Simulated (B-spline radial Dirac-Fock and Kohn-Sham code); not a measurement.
These are calculated numbers from a radial atomic solver; the model is Dirac-Fock (average of configuration) total-energy differences with a finite nucleus, the Breit interaction including its frequency dependence, and self-energy and vacuum-polarisation corrections. Correlation energy is missing from these numbers.

Question: Identify the element and charge state from the binding energies below (tabulated ground configuration; the least bound level is included).

| level | binding energy (eV) |
| --- | --- |
| K | 23910.9 |
| L2 | 3827.0 |
| L3 | 3683.6 |
| M1 | 1232.3 |
| M2 | 1126.7 |
| M3 | 1098.8 |
| M4,5 | 925.9 |

Answer: Rh²⁰⁺: Z = 45 with 25 electrons, [Ar] 3d7. The hydrogen-like estimate √(E/Ry) = 41.9 for the K level lies 3.1 below Z (screening lowers it, relativity raises it); the outermost level, at 925.9 eV, fixes the charge.

Question: An atom or ion in its tabulated ground configuration has these computed binding energies (the last is its least bound level). Which is it?

| level | binding energy (eV) |
| --- | --- |
| 3d3/2 | 879.5 |
| 3d5/2 | 864.1 |
| 4s | 344.5 |
| 4p1/2 | 285.7 |
| 4p3/2 | 270.1 |
| 5s | 102.0 |
| 5p | 84.71 |

Answer: Ba⁶⁺: Z = 56 with 50 electrons, [Kr] 4d10 5s2 5p2.

Question: An atom or ion in its tabulated ground configuration has these computed binding energies (the last is its least bound level). Which is it?

```
level  binding energy (eV)
   1s             154857.3
2p1/2              33785.8
2p3/2              27331.3
   3s              12795.5
3p1/2              12387.6
3p3/2              10760.4
   3d               9996.8
```

Answer: No⁷⁵⁺: Z = 102 with 27 electrons, [Ar] 3d9. The hydrogen-like estimate √(E/Ry) = 106.7 for the K level lies 4.7 above Z (screening lowers it, relativity raises it); the outermost level, at 9996.8 eV, fixes the charge.

Question: An atom or ion in its tabulated ground configuration has these computed binding energies (the last is its least bound level). Which is it?

```
level  binding energy (eV)
2p1/2              27475.8
3p1/2               7047.1
   4s               2068.1
4d5/2               1077.7
5d5/2                182.5
   6s                101.5
   5f                40.70
```

Answer: Md³⁺: Z = 101 with 98 electrons, [Rn] 5f12.
